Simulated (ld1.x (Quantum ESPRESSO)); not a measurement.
## PBE TM dataset for boron (B), scalar-relativistic all-electron reference.

| Quantity | Value |
| --- | --- |
| Element | B |
| Generator | ld1.x (Quantum ESPRESSO) 7.5 |
| Type | norm-conserving Troullier–Martins (Kleinman–Bylander form) |
| Functional | PBE |
| Relativity | scalar-relativistic |
| Frozen core | [He] |
| Valence charge | 3 |
| Reference configuration | 2s1 2p0 (charge +2) |
| Partial waves | 2s (bound): rc 1.45 bohr; 2p (bound, empty): rc 1.70 bohr |
| Local potential | all-electron potential smoothed inside 1.15 bohr (lloc = -1) |
| Core correction | none |

All-electron outer shells of the reference configuration (PBE, scalar-relativistic, ld1.x):

```tsv
shell	level (eV)	outermost node (bohr)	outermost maximum (bohr)
2s	-31.48	0.45	1.37
2p	-25.49	–	1.26
```

Problem. Does the generator finish with these settings?

Solution. Yes, a potential is produced and its reference levels are reproduced.

Problem. Estimate the cutoffs (Ry, on a coarse ladder) from which the occupation-weighted sum of valence levels, in a spherical-Bessel basis at the reference potential, stays within 10 and 1 mRy of its value at 400 Ry.

Solution. 18 Ry and 50 Ry. The cutoffs count occupied waves only; the empty 2p level needs 30 Ry at the loose tolerance.

Problem. What does a ghost test show?

Solution. No extra level below or beside the all-electron valence levels (s, p, d, f tested).

Problem. Tests: 2s2 2p1; 2s2 2p0; 2s2 2p0.5; 2s1 2p2; 2s2 2p1.3; 2s1 2p1; 2s0 2p3. Which has the largest error in its energy relative to the reference configuration, and how large is it?

Solution. 2s0 2p3, with +341 meV (all-electron minus pseudo) on -21.92 eV.

Run time: the run behind this took 0.84 s on one thread (processor not recorded).
